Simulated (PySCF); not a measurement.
# Correlation energy of Es³⁺ (einsteinium, charge +3)

[Rn] 5f10, one real determinant. Computed with PySCF 2.14 in cc-pVDZ-X2C, with scalar relativity by spin-free X2C-1e. Frozen: [Xe] 4f14 5d10; 18 electrons correlated.

MP2 pair energies summed by pair of shells (mhartree):

| pair | energy | share (%) |
| --- | --- | --- |
| 5f-6p | -232.19 | 37.6 |
| 5f-5f | -221.49 | 35.9 |
| 6p-6p | -97.98 | 15.9 |
| 5f-6s | -38.96 | 6.3 |
| 6s-6p | -22.95 | 3.7 |
| 6s-6s | -3.92 | 0.6 |

Total MP2 correlation energy: -617.48 mhartree.

Same-spin part -238.95 and opposite-spin part -378.53 mhartree; SCS-MP2 scales them by 1/3 and 6/5 to -533.88 mhartree.

The reference is one real determinant that mixes LS terms of this configuration.
